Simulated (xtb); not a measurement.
xtb input (GFN2-xTB):

```bash
xtb mol.xyz --gfn 2 --sp --chrg 1 --uhf 1
```
mol.xyz:
```
2

In    -0.00000000    -0.00000000    -1.75533115
I      0.00000000     0.00000000     1.62285333
```

Output:

```
           -------------------------------------------------
          |                Calculation Setup                |
           -------------------------------------------------

           -------------------------------------------------
          |                 G F N 2 - x T B                 |
           -------------------------------------------------

        Reference                      10.1021/acs.jctc.8b01176
      * Hamiltonian:
        H0-scaling (s, p, d)           1.850000    2.230000    2.230000
        zeta-weighting                 0.500000
      * Dispersion:
        s8                             2.700000
        a1                             0.520000
        a2                             5.000000
        s9                             5.000000
      * Repulsion:
        kExp                           1.500000    1.000000
        rExp                           1.000000
      * Coulomb:
        alpha                          2.000000
        third order                    shell-resolved
        anisotropic                    true
        a3                             3.000000
        a5                             4.000000
        cn-shift                       1.200000
        cn-exp                         4.000000
        max-rad                        5.000000

          ...................................................
          :                      SETUP                      :
          :.................................................:
          :  # basis functions                  20          :
          :  # atomic orbitals                  18          :
          :  # shells                            6          :
          :  # electrons                         9          :
          :  max. iterations                   250          :
          :  Hamiltonian                  GFN2-xTB          :
          :  restarted?                      false          :
          :  GBSA solvation                  false          :
          :  PC potential                    false          :
          :  electronic temp.          300.0000000     K    :
          :  accuracy                    1.0000000          :
          :  -> integral cutoff          0.2500000E+02      :
          :  -> integral neglect         0.1000000E-07      :
          :  -> SCF convergence          0.1000000E-05 Eh   :
          :  -> wf. convergence          0.1000000E-03 e    :
          :  Broyden damping             0.4000000          :
          :  net charge                          1          :
          :  unpaired electrons                  1          :
          ...................................................

 iter      E             dE          RMSdq      gap      omega  full diag
   1     -4.6278575 -0.462786E+01  0.222E+01    6.59       0.0  T
   2     -4.6305530 -0.269550E-02  0.741E+00    6.62       1.0  T
   3     -4.6311525 -0.599553E-03  0.634E+00    6.08       1.0  T
   4     -4.6314213 -0.268811E-03  0.343E+00    5.94       1.0  T
   5     -4.6315292 -0.107843E-03  0.524E-01    5.66       1.0  T
   6     -4.6315356 -0.647752E-05  0.364E-01    5.76       1.0  T
   7     -4.6315371 -0.144525E-05  0.126E-01    5.74       1.0  T
   8     -4.6315361  0.993218E-06  0.292E-01    5.73       1.0  T
   9     -4.6315374 -0.126527E-05  0.500E-02    5.74       1.4  T
  10     -4.6315374 -0.316905E-08  0.601E-02    5.74       1.2  T
  11     -4.6315374 -0.462593E-07  0.765E-03    5.74       9.2  T
  12     -4.6315374 -0.947669E-09  0.686E-04    5.74     103.0  T
  13     -4.6315374 -0.382094E-11  0.105E-04    5.74     671.7  T

   *** convergence criteria satisfied after 13 iterations ***

         #    Occupation            Energy/Eh            Energy/eV
      -------------------------------------------------------------
         1        2.0000           -0.9487420             -25.8166
         2        2.0000           -0.7674721             -20.8840
         3        1.8144           -0.6302615             -17.1503
         4        1.5928           -0.6292133             -17.1218
         5        1.5928           -0.6292133             -17.1218 (HOMO)
         6                         -0.4182869             -11.3822 (LUMO)
         7                         -0.4182869             -11.3822
         8                         -0.3918699             -10.6633
         9                         -0.2631408              -7.1604
        10                         -0.2631408              -7.1604
       ...                                ...                  ...
        18                          0.1130477               3.0762
      -------------------------------------------------------------
                  HL-Gap            0.2109264 Eh            5.7396 eV
             Fermi-level           -0.5763033 Eh          -15.6820 eV

 SCC (total)                   0 d,  0 h,  0 min,  0.003 sec
 SCC setup                      ...        0 min,  0.000 sec (  2.982%)
 Dispersion                     ...        0 min,  0.000 sec (  0.972%)
 classical contributions        ...        0 min,  0.000 sec (  0.584%)
 integral evaluation            ...        0 min,  0.000 sec ( 11.256%)
 iterations                     ...        0 min,  0.002 sec ( 60.803%)
 molecular gradient             ...        0 min,  0.001 sec ( 20.543%)
 printout                       ...        0 min,  0.000 sec (  2.546%)

         :::::::::::::::::::::::::::::::::::::::::::::::::::::
         ::                     SUMMARY                     ::
         :::::::::::::::::::::::::::::::::::::::::::::::::::::
         :: total energy              -4.631492762234 Eh    ::
         :: gradient norm              0.003730251309 Eh/a0 ::
         :: HOMO-LUMO gap              5.739600107768 eV    ::
         ::.................................................::
         :: SCC energy                -4.631537404051 Eh    ::
         :: -> isotropic ES            0.108606377268 Eh    ::
         :: -> anisotropic ES          0.000018452243 Eh    ::
         :: -> anisotropic XC          0.000199407553 Eh    ::
         :: -> dispersion             -0.001069249437 Eh    ::
         :: repulsion energy           0.000044641817 Eh    ::
         :: add. restraining           0.000000000000 Eh    ::
         :: total charge               1.000000000054 e     ::
         :::::::::::::::::::::::::::::::::::::::::::::::::::::

           -------------------------------------------------
          |                Property Printout                |
           -------------------------------------------------

    * Orbital Energies and Occupations

         #    Occupation            Energy/Eh            Energy/eV
      -------------------------------------------------------------
         1        2.0000           -0.9487420             -25.8166
         2        2.0000           -0.7674721             -20.8840
         3        1.8144           -0.6302615             -17.1503
         4        1.5928           -0.6292133             -17.1218
         5        1.5928           -0.6292133             -17.1218 (HOMO)
         6                         -0.4182869             -11.3822 (LUMO)
         7                         -0.4182869             -11.3822
         8                         -0.3918699             -10.6633
         9                         -0.2631408              -7.1604
        10                         -0.2631408              -7.1604
        11                         -0.2417586              -6.5786
        12                         -0.2417586              -6.5786
        13                         -0.2066300              -5.6227
        14                         -0.2066300              -5.6227
        15                         -0.1718329              -4.6758
Note: The following floating-point exceptions are signalling: IEEE_DENORMAL
normal termination of xtb
        16                         -0.1691582              -4.6030
       ...                                ...                  ...
        18                          0.1130477               3.0762
      -------------------------------------------------------------
                  HL-Gap            0.2109264 Eh            5.7396 eV
             Fermi-level           -0.5763033 Eh          -15.6820 eV

     #   Z          covCN         q      C6AA      α(0)
     1  49 In       0.520     0.812   548.171    61.404
     2  53 I        0.520     0.188   351.778    32.403

 Mol. C6AA /au·bohr⁶  :       1725.939697
 Mol. C8AA /au·bohr⁸  :     209635.367871
 Mol. α(0) /au        :         93.806823

Wiberg/Mayer (AO) data.
largest (>0.10) Wiberg bond orders for each atom

 ---------------------------------------------------------------------------
     #   Z sym  total        # sym  WBO       # sym  WBO       # sym  WBO
 ---------------------------------------------------------------------------
     1  49 In   0.314 --     2 I    0.314
     2  53 I    0.314 --     1 In   0.314
 ---------------------------------------------------------------------------

Topologies differ in total number of bonds
Writing topology from bond orders to xtbtopo.mol

molecular dipole:
                 x           y           z       tot (Debye)
 q only:        0.000       0.000      -2.119
   full:       -0.000      -0.000      -2.543       6.463
molecular quadrupole (traceless):
                xx          xy          yy          xz          yz          zz
 q only:       -5.352       0.000      -5.352       0.000       0.000      10.703
  q+dip:       -5.365       0.000      -5.365       0.000       0.000      10.730
   full:       -4.335       0.000      -4.335       0.000       0.000       8.670

           -------------------------------------------------
          | TOTAL ENERGY               -4.631492762234 Eh   |
          | GRADIENT NORM               0.003730251309 Eh/α |
          | HOMO-LUMO GAP               5.739600107768 eV   |
           -------------------------------------------------

------------------------------------------------------------------------
------------------------------------------------------------------------
 total:
 SCF:
```
